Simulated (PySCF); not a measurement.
PySCF was given this input:
```python
from pyscf import gto, scf, dft, solvent

mol = gto.Mole()
mol.atom = '''
    Si    0.379153    0.335378   -0.364803
    N     1.214042   -0.906150   -1.222835
    N     1.165037    0.751413    1.124389
    C    -1.386804   -0.314503   -0.188292
    C    -2.130224   -0.193694    0.899329
    H     0.444323    1.556233   -1.169871
    H     1.022486   -1.871375   -1.010669
    H     2.197026   -0.782052   -1.398579
    H     1.321039    0.025944    1.807286
    H     0.875812    1.593620    1.594478
    H    -1.821284   -0.809430   -1.048106
    H    -3.141730   -0.567743    0.967140
    H    -1.757202    0.291849    1.788462
'''
mol.basis = '6-31g'
mol.charge = 0
mol.spin = 0
mol.verbose = 4
mol.build()

mf = dft.RKS(mol)
mf.xc = 'm062x'
mf = mf.ddCOSMO()
mf.with_solvent.eps = 78.3553
mf.kernel()
mf.analyze()
```

### Question
Give the dipole moment at the level M062X/6-31G, ddCOSMO(water) (PySCF).

### Answer
2.70 D

### Question
What is the computed number of basis functions (M062X/6-31G, ddCOSMO(water))?

### Answer
65

### Question
Predict the total energy from M062X/6-31G, ddCOSMO(water).

### Answer
-479.8319 Eh

### Question
What is the computed HOMO energy (M062X/6-31G, ddCOSMO(water))?

### Answer
-8.27 eV

### Question
Give the nuclear repulsion energy at the level M062X/6-31G, ddCOSMO(water).

### Answer
228.8627 Eh

### Question
What HOMO-LUMO gap does M062X/6-31G, ddCOSMO(water) give?

### Answer
9.37 eV

### Question
Roughly what does it cost on one core?

### Answer
about 14 core-seconds (a rough figure).
